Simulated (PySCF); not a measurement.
# Checking a proposed structure

A compound C5H8O2Si gives the data below (simulated from a calculation) and was assigned the structure `C=C1O[SiH2]C=C[C@H]1O`.

¹³C{¹H} NMR (computed): δ 162.6 (C), 145.3 (C), 115.5 (CH), 90.8 (CH), 16.4 (CH3).

¹H NMR (300 MHz, computed): δ 6.20 (m, 1H), 5.44 (m, 1H), 5.05 (s, 3H), 2.32 (s, 3H).

- shieldings: GIAO PBE0/pcSseg-1
- geometry from GFN2-xTB
- run in PySCF 2.14
- non-relativistic Hamiltonian, no solvent, averaged over atoms made equivalent by symmetry, fast rotation or ring inversion, one computed conformer

δ = σ(ref) − σ, references computed at the same level: TMS for ¹H and ¹³C.

(1) Compare with the shifts computed for the proposed structure, pairing carbons in order of shift.

(2) Which isomer fits?

Answers

(1) Atoms are numbered as in `[CH2:1]=[C:2]1[O:3][SiH2:4][CH:5]=[CH:6][C@H:7]1[OH:8]`. Each H is labelled by its parent atom.

```csv
atom,computed for proposal,given list,difference
C2,165.1,162.6,+2.5
C6,165.0,145.3,+19.7
C5,129.1,115.5,+13.6
C1,93.5,90.8,+2.7
C7,73.2,16.4,+56.8
```

The rms difference is 27.6 ppm and the largest +56.8 ppm at C7 (allylic sp3 CH bonded to O). The carbon types in order of shift don't match either: C, CH, CH, CH2, CH for the proposal against C, C, CH, CH, CH3 in the data. The proposal doesn't fit.

(2) SMILES Cc1ccc(O[SiH3])o1.

- Carbon types of the structure: 2 × C, 2 × CH, 1 × CH3, leaving 3 H on heteroatoms.
- δC 162.6: aromatic carbon bearing oxygen; the electronegative substituent deshields the carbon that carries it.
- δC 145.3: substituted aromatic carbon next to the ring oxygen.
- δC 115.5, 90.8: aromatic CH.
- δH 6.20, 5.44: hydrogen on an aromatic CH.

Other isomers checked: C=C1OCC=C[SiH2]O1 (rms 29.3 ppm).

This is the structure that produced the data.

Shifts are as computed. Against solution values, carbons near 30 ppm lie about +3 ppm off and those near 130 ppm about +5 ppm. Of 1211 compounds with measured shifts, 218 miss one by over three times the rms of a fit or turn the order of signals round; such compounds aren't used in these exercises. Multiplicities follow the n + 1 count of equivalent neighbours, as no J values were calculated; m marks all less simple cases, F and P coupling included.

Timing: 3 timed runs behind this (PBE0/pcSseg-1 NMR shielding; inputs of 16 atoms) needed 24 to 61 s of wall time each, on one thread of various Arm Neoverse and Intel Xeon processors. The hosts were shared, so the times are rough.
